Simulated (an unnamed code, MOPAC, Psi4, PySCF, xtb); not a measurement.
Lewis adduct: BFH2 (SMILES BF) (first 4 atoms) with H2O (SMILES O); geometry from B3LYP-D3(BJ)/def2-TZVP, rigid monomers moved along the line of their centres of mass till B1···O5 is 2.46 Å.
(charge 0, multiplicity 1):
```xyz
7

B     -0.321     0.543     1.322
F     -0.586    -0.692     0.776
H      0.714     1.048     0.981
H     -1.281     1.233     1.531
O      0.295     0.180     3.678
H      1.040    -0.438     3.652
H     -0.453    -0.298     4.064
```

```csv
level,interaction energy (kcal/mol),"minus CCSD(T)/CBS(aug-cc-pVDZ, aug-cc-pVTZ)",cost
AM1,-2.63,6.00,-
PM3,-8.16,0.46,-
GFN1-xTB,-7.33,1.30,-
GFN2-xTB,-6.46,2.16,-
HF/STO-3G (no counterpoise),-10.50,-1.88,-
HF/aug-cc-pVTZ,-6.81,1.81,-
r2SCAN/def2-TZVPPD,-9.80,-1.18,×2
r2SCAN-D4/def2-TZVPPD,-9.99,-1.37,×2
B3LYP-D4/def2-TZVPPD,-8.81,-0.18,×2
M06-2X/6-31G* (no counterpoise),-12.64,-4.02,-
wB97M-V/def2-TZVPPD,-9.15,-0.53,×3
MP2/6-31G*,-8.99,-0.36,-
"CCSD(T)/CBS(aug-cc-pVDZ, aug-cc-pVTZ)",-8.62,0.00,×300*
SAPT0/jun-cc-pV(D+d)Z,-8.74,-0.12,-
```

 The comparison column counts from a level with limits of its own.

The rows run from -12.64 (M06-2X/6-31G* (no counterpoise)) to -2.63 kcal/mol (AM1). The dispersion term adds -0.19 in r2SCAN-D4.

Counterpoise-corrected where a basis set is named; no monomer relaxation. Rows marked so take none.

Frozen-core correlation. CBS(a, b) extrapolates the correlation energy as X⁻³ and adds the Hartree–Fock energy of set b. Rows in 6-31G*, STO-3G carry no dispersion term and start afresh at each structure (6-31G* with six Cartesian d functions). MP2/6-31G* freezes PySCF's default core. The state that AM1, PM3 reach isn't checked.

Programs: unnamed code (Gaussian basis) for Hartree–Fock, density functionals and correlated methods; MOPAC for AM1, PM3 (differences of heats of formation); Psi4 for SAPT; PySCF for 6-31G* rows, STO-3G rows, the dispersion terms; xtb for the GFN methods.

Costs are rough ratios of core time to PBE/def2-TZVPPD (about 3 s over the structures, on one shared machine); a dash marks a level with no comparable run of its own. A star marks coupled-cluster runs past 200 virtual orbitals, where the program's memory plan changes under this machine's limit, so their costs aren't comparable with smaller runs.

The unnamed code is a quantum-chemistry and plane-wave program.
